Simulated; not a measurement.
Og42+, 76 electrons, occupied as [Xe] 4f14 5d6 6s2 (not the ground configuration). Method: scalar-relativistic Kohn-Sham, PBE, spin-polarised, spherical densities, point nucleus; open shells are filled with parallel spins first (spin-orbit coupling, left out, can overturn this in heavy ions); computed with a radial shooting solver on a logarithmic mesh with Libxc functionals.

Normalised radial functions P(r) = r R(r), r in bohr:

```
   r/bohr * 5p down (the largest magnitude, 1.85, reaches the edge; | marks zero)
0.0004268                             *
0.0006419                             *
0.0009653                             *
 0.001452                             *
 0.002183                             |*
 0.003283                             | *
 0.004936                             |  *
 0.007423                             |   *
  0.01116                             |      *
  0.01679                             |        *
  0.02525                             |       *
  0.03827                             | *
  0.05755                     *       |
  0.08654                  *          |
   0.1301                             |   *
   0.1957                             |                *
   0.2943                       *     |
   0.4426  *                          |
   0.6656                *            |
    1.001                            *|
    1.505                             *
    2.263                             *
```

5p down: eigenvalue -1943.4 eV, 3 radial nodes at r = 0.0422, 0.120, 0.274 bohr, <r> = 0.447 bohr, 90 % of the charge inside 0.626 bohr.

Cost: the calculation behind this took 0.3 s (wall time) on one thread (processor not recorded).
